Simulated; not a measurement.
The numbers below are computed, except where a source is named.
Q: Species: Bh. Configuration: [Rn] 5f14 6d6 7s1 (not the ground configuration). Code: a radial shooting solver on a logarithmic mesh with Libxc functionals. Model: Dirac Kohn-Sham, PBEsol, spin-unpolarised, spherical densities, finite nucleus; open shells are shared between the two j in proportion to 2j + 1; Fermi nuclear charge, rms radius 5.97 fm (estimated from 0.836 A^(1/3) + 0.57 fm). Some entries of the table are withheld. Estimate them.

orbital  occ.  eigenvalue (Ry)  <r> (bohr)  r(max) (bohr)
1s1/2       2        -12435.54     0.01070       0.005948
2s1/2       2        -2471.170     0.04395        0.03780
2p1/2       2        -2402.288     0.03455        0.02539
2p3/2       4        -1785.922     0.04706        0.03652
3s1/2       2        -652.8618      0.1157         0.1081
3p1/2       2        -619.7012      0.1074        0.09877
3p3/2       4        -472.2621      0.1297         0.1205
3d3/2       4        -420.1754      0.1108        0.09141
3d5/2       6        -393.5517      0.1171        0.09685
4s1/2       2        -180.9733      0.2488         0.2394
4p1/2       2              (1)      0.2446         0.2338
4p3/2       4              (2)      0.2860         0.2740
4d3/2       4        -98.85653      0.2781         0.2601
4d5/2       6        -91.88566      0.2894         0.2708
4f5/2       6        -59.02772      0.2696            (3)
4f7/2       8        -57.01806      0.2749            (4)
5s1/2       2        -44.26622      0.4972            (5)
5p1/2       2        -37.35061      0.5078            (6)
5p3/2       4        -25.99681      0.5920            (7)
5d3/2       4        -15.90119      0.6345         0.5883
5d5/2       6        -14.25679      0.6614         0.6112
6s1/2       2         -7.02111       1.057         0.9783
6p1/2       2         -4.73976       1.148          1.040
6p3/2       4         -2.71447       1.409          1.248
5f5/2       6         -2.69558      0.8224         0.6807
5f7/2       8         -2.39536      0.8450         0.6949
7s1/2       1         -0.51244       2.925          2.466
6d3/2     2.4         -0.35556       2.143          1.617
6d5/2     3.6         -0.24074       2.380          1.737

A: 
(1) 4p1/2 eigenvalue (Ry): -165.0355
(2) 4p3/2 eigenvalue (Ry): -123.8161
(3) 4f5/2 r(max) (bohr): 0.2229
(4) 4f7/2 r(max) (bohr): 0.2275
(5) 5s1/2 r(max) (bohr): 0.4804
(6) 5p1/2 r(max) (bohr): 0.4866
(7) 5p3/2 r(max) (bohr): 0.5641

The calculation behind this took 0.22 s of wall time on one thread (processor not recorded).
